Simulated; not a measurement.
The geometry has Td symmetry (within 0.05 Å) and had no frequency check at the DFT level, so a distortion to lower symmetry isn't ruled out.

Species: C10H16 nanodot `C1C2CC3CC1CC(C2)C3` (charge 0, multiplicity 1).

### Question
What LUMO, dipole moment, HOMO, vertical ionisation energy (Delta-SCF) and HOMO–LUMO gap does the program with PBE-D3(BJ)/def2-SVP give?

### Answer

The LUMO comes out as 0.41 eV, the dipole moment is 0.00 D and the HOMO is -6.50 eV. The vertical ionisation energy (Delta-SCF) comes out as 8.95 eV. The HOMO–LUMO gap is 6.91 eV. The LUMO lies above the vacuum level, so it isn't a bound state: its energy, and with it the gap, hangs on the basis and would fall with diffuse functions, which def2-SVP lacks.
